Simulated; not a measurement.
Reactions of `C[S][Al]([F])[SiH3]`.

Program: an electronic-structure code. Geometries: PBE0-D4/def2-TZVP. ΔE: electronic, gas phase. CCSD(T)/CBS adds triple-zeta CCSD(T) − MP2 to the extrapolated MP2 energy (def2 sets, frozen cores). This one scheme is used for every species. Functionals use def2-TZVPP. Triplets are unrestricted, without spin–orbit coupling. def2 core potentials past Kr. For Br, Cd, Ge, Hf outer-core shells are correlated without core-valence functions, which leaves a few kJ/mol of doubt a bond. Scalar relativity is left out up to krypton. Each species was taken in one conformer, which may not be the lowest.

```json
{"reaction": "`C[S][Al]([F])[SiH3]` + `C[BH][GeH3]` → `C[BH][GeH2][SiH3]` + `C[S][AlH][F]`", "CCSD/CBS(def2) (eV)": "-0.17", "PBE0-D4 (eV)": "-0.12", "B2PLYP (eV)": "-0.16", "PBE-D4 (eV)": "-0.11", "CCSD(T)/CBS(def2) (eV)": "-0.17"}
{"reaction": "`C[S][Al]([F])[SiH3]` → `C[S][AlH][F]` + `[SiH2]`", "CCSD/CBS(def2) (eV)": "2.49", "PBE0-D4 (eV)": "2.76", "B2PLYP (eV)": "2.47", "PBE-D4 (eV)": "2.71", "CCSD(T)/CBS(def2) (eV)": "2.54"}
{"reaction": "`C[S][Al]([F])[SiH3]` + H₂ → `C[S][AlH][F]` + SiH₄", "CCSD/CBS(def2) (eV)": "-0.17", "PBE0-D4 (eV)": "-0.02", "B2PLYP (eV)": "-0.20", "PBE-D4 (eV)": "0.05", "CCSD(T)/CBS(def2) (eV)": "-0.11"}
{"reaction": "`C[S][Al]([F])[SiH3]` + `C=C` → `C=[CH][Al]([F])[SiH3]` + CH₃SH", "CCSD/CBS(def2) (eV)": "1.04", "PBE0-D4 (eV)": "1.05", "B2PLYP (eV)": "1.02", "PBE-D4 (eV)": "1.05", "CCSD(T)/CBS(def2) (eV)": "1.05"}
{"reaction": "`C[S][Al]([F])[SiH3]` → `[CH2]` (triplet) + `[F][Al]([SiH3])[SH]`", "CCSD/CBS(def2) (eV)": "4.17", "PBE0-D4 (eV)": "4.29", "B2PLYP (eV)": "4.19", "PBE-D4 (eV)": "4.40", "CCSD(T)/CBS(def2) (eV)": "4.30"}
{"reaction": "`C[S][Al]([F])[SiH3]` + `O[Si]O` → `[OH][Al]([F])[SiH3]` + `CS[Si]O`", "CCSD/CBS(def2) (eV)": "0.11", "PBE0-D4 (eV)": "0.08", "B2PLYP (eV)": "0.07", "PBE-D4 (eV)": "0.05", "CCSD(T)/CBS(def2) (eV)": "0.10"}
{"reaction": "`C[S][Al]([F])[SiH3]` → `F[CH]([SiH3])[AlH][SH]`", "CCSD/CBS(def2) (eV)": "2.69", "PBE0-D4 (eV)": "2.64", "B2PLYP (eV)": "2.64", "PBE-D4 (eV)": "2.60", "CCSD(T)/CBS(def2) (eV)": "2.68"}
{"reaction": "`C[S][Al]([F])[SiH3]` + `C[NH][Hf]([Cl])([O]C)[N](C)C` → `C[O][Hf]([Cl])([N](C)C)[N](C)C` + `[F][Al]([SiH3])[SH]`", "CCSD/CBS(def2) (eV)": "0.02", "PBE0-D4 (eV)": "0.03", "B2PLYP (eV)": "0.02", "PBE-D4 (eV)": "0.03", "CCSD(T)/CBS(def2) (eV)": "0.02"}
{"reaction": "`C[S][Al]([F])[SiH3]` + `[OH][Cd][Br]` → `[SiH3][O][Cd][Br]` + `C[S][AlH][F]`", "CCSD/CBS(def2) (eV)": "-1.04", "PBE0-D4 (eV)": "-0.81", "B2PLYP (eV)": "-1.06", "PBE-D4 (eV)": "-0.68", "CCSD(T)/CBS(def2) (eV)": "-1.00"}
{"reaction": "`C[S][Al]([F])[SiH3]` + H–F → `[F][Al]([F])[SiH3]` + CH₃SH", "CCSD/CBS(def2) (eV)": "-0.84", "PBE0-D4 (eV)": "-0.71", "B2PLYP (eV)": "-0.92", "PBE-D4 (eV)": "-0.71", "CCSD(T)/CBS(def2) (eV)": "-0.79"}
```

Largest T1 diagnostic: 0.015, for `O[Si]O`.

Wall times of runs on species here (2 to 25 atoms): PBE-D4/def2-TZVPP single point (22 runs), 0.1 to 23 s each on 2 to 4 threads, plus one NVIDIA H100 GPU for 2 of the runs; PBE0-D4/def2-TZVPP single point (22 runs), 0.05 to 18 s each on 2 to 4 threads, plus one NVIDIA H100 GPU for 2 of the runs; PBE0-D4/def2-TZVP vibrational analysis (15 runs), 0.15 s to 2.3 min each on 2 to 4 threads; PBE0-D4/def2-TZVP relaxation (22 runs), 0.15 s to 5.1 min each on 2 to 4 threads, plus one NVIDIA H100 GPU for 2 of the runs; CCSD(T)/def2-TZVPP single point (22 runs), 0.1 s to 4.7 min each on 2 to 4 threads, plus one NVIDIA H100 GPU for 4 of the runs. They ran on various AMD EPYC, Arm Neoverse and Intel Xeon processors (where recorded). Some hosts and some GPUs were shared, and the program was a development build.
